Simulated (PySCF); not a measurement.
Input for PySCF:
```python
from pyscf import gto, scf, dft

mol = gto.M(
    atom='''
C     1.67947948   -0.16325943    0.40714764
N     0.25118246   -0.03556484    0.48090643
C    -0.42054349   -1.29990753    0.39435751
C    -0.27867694    0.95458909   -0.52046636
O    -1.51494248    0.84941816   -0.89568702
H     2.12546077    0.83306927    0.42237108
H     2.05322832   -0.72675810    1.27502337
H     2.03871969   -0.68379075   -0.50809204
H    -1.45606351   -1.07622821    0.13080096
H     0.00126539   -1.97015548   -0.38190854
H    -0.37922531   -1.82928010    1.35792211
H     0.09632288    1.95821932   -0.18319870
''',
    basis='6-31g*',
    charge=-1,
    spin=1,
    verbose=5,
)

mf = dft.ROKS(mol)
mf.xc = 'pbe'
mf.kernel()
mf.analyze()
```

### Question
What nuclear repulsion energy does PBE/6-31G* give?

### Answer
179.2458 Eh

### Question
Predict the number of basis functions from PBE/6-31G*.

### Answer
84

### Question
Estimate the total energy that PBE/6-31G* returns for this input.

### Answer
-248.111896 Ha

The highest occupied level lies at +0.197 Eh, so the extra electron isn't bound at this level: only the small basis holds it on the molecule, and the total energy depends on the basis.

These values belong to the state on which the SCF converged, which isn't shown to be the lowest.
